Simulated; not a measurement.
Input:

Input:
```yaml
crystal:
  periodic: [false, false, false]
  atoms:
    - {symbol: Au, position_ang: [-0.00000000, -0.00000000, -0.13274140]}
    - {symbol: C, position_ang: [0.00000000, 0.00000000, 1.74776176]}
basis:
  gaussian:
    orbitals: def2-TZVPD
hamiltonian:
  xc: {name: BHLYP}
total_charge: -1
magnetization: {spin_polarized: true, initial_magnetization: 2}
```

**Question.** Predict the final energy.

**Answer.** -173.55544 Eh (BHLYP/def2-TZVPD). The basis has 80 functions.
